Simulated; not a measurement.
`FC[SiH2]CCl`. The species carries charge 0 and has multiplicity 1.

Z-matrix (Å, degrees):
```
C
Si 1 1.890
F 1 1.394 2 109.3
H 1 1.094 2 111.1 3 119.3
H 1 1.095 2 111.8 3 -119.8
C 2 1.882 1 109.1 3 -60.0
H 2 1.488 1 109.7 3 59.2
H 2 1.486 1 109.1 3 179.9
Cl 6 1.787 2 109.5 1 -62.3
H 6 1.090 2 112.3 1 178.3
H 6 1.091 2 111.3 1 56.4
```

(1) List the harmonic frequencies (cm⁻¹, unscaled) at PBE0-D4/def2-TZVP. (Estimate.)

(2) Is this a minimum?

(3) Give the ideal-gas thermochemistry at 298.15 K and 1 bar (rigid rotor, harmonic oscillator; point group C1, symmetry number 1).

Answers

(1) The calculation gave: 52, 104, 134, 215, 294, 499, 593, 632, 710, 747, 787, 827, 892, 931, 1056, 1127, 1196, 1247, 1314, 1430, 1461, 2221, 2235, 3049, 3091, 3103, 3154.

(2) Yes, all 27 modes are real.

(3) Zero-point energy 198.0 kJ/mol; H(298) − E = 219.2 kJ/mol; entropy 357.1 J/(mol·K), of which translation 167.8, rotation 116.3, vibration 73.0; G(298) − E = 112.7 kJ/mol. Modes under 100 cm⁻¹ are hindered rotations or soft bends, so the harmonic entropy is rough.

Wall-clock times of runs on this molecule (11 atoms): PBE0-D4/def2-TZVP relaxation, 28 s; PBE0-D4/def2-TZVP vibrational analysis, 2.7 min. They ran on 4 threads of Arm Neoverse V1. The hosts were shared, so the times are rough. The program was a development build.
